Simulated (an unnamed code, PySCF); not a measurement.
Gas-phase reaction (SMILES): C[Si](C)(Cl)Cl [dichloro(dimethyl)silane] + 3 [SiH4] (SiH4) → 2 C[SiH3] + 2 [SiH3]Cl; bond separation energy.

Structures are relaxed separately at B3LYP-D3(BJ)/def2-TZVP in the unnamed code. Correlated levels leave the core frozen unless marked. No spin-orbit coupling. Non-relativistic. CBS marks a two-point X^-3 extrapolation of the correlation energy; Hartree-Fock from the larger set. [CCSD(T)-MP2]/basis is that difference in the basis named. Thermal terms are rigid-rotor harmonic-oscillator values from B3LYP-D3(BJ) frequencies (unnamed code or PySCF) at 298.15 K and 1 atm. 1 Eh = 627.5095 kcal/mol.

```
species         E, RI-MP2/CBS(cc-pV(T+d)Z,cc-pV(Q+d)Z)+[CCSD(T)-MP2]/cc-pV(T+d)Z (unnamed code) (Eh)  E, wB97X-V/def2-TZVPD (unnamed code) (Eh)  H - E (Eh)  G - E (Eh)
--------------  ------------------------------------------------------------------------------  -----------------------------------  ----------  ----------
C[Si](C)(Cl)Cl                                                                     -1288.48667                          -1289.72487     0.08624     0.04545
C[SiH3]                                                                             -330.73641                           -331.17157     0.06602     0.03705
[SiH3]Cl                                                                            -750.69114                           -751.44342     0.03058     0.00210
[SiH4] (SiH4)                                                                       -291.46100                           -291.83995     0.03520     0.01198
```

Task: Work out ΔE and ΔH, ΔG, ΔS and the equilibrium constant at 298.15 K at the first level, then ΔH at the second.

Result: 
1. ΔE = [2×(-330.73641) + 2×(-750.69114)] - [(-1288.48667) + 3×(-291.46100)] = 0.01457 Eh = 9.1 kcal/mol at RI-MP2/CBS(cc-pV(T+d)Z,cc-pV(Q+d)Z)+[CCSD(T)-MP2]/cc-pV(T+d)Z.
2. The terms H - E add up to 0.00136 Eh, so ΔH = (0.01457 + (0.00136))×627.5095 = 10.0 kcal/mol.
3. The terms G - E add up to -0.00309 Eh, so ΔG = 7.2 kcal/mol, and ΔS = (0.00136 - (-0.00309))×627509.5/298.15 = 9.4 cal/(mol K).
4. log10 K = -ΔG/(RT ln 10) = -5.3, with RT ln 10 = 1.3642 kcal/mol.
5. At wB97X-V/def2-TZVPD the same steps give ΔE = 9.2 and ΔH = 10.1 kcal/mol, a shift of +0.1 from the first level.
6. These values are not checked against measurement here, since the tables used lack a sound gas-phase enthalpy of formation for at least one species.
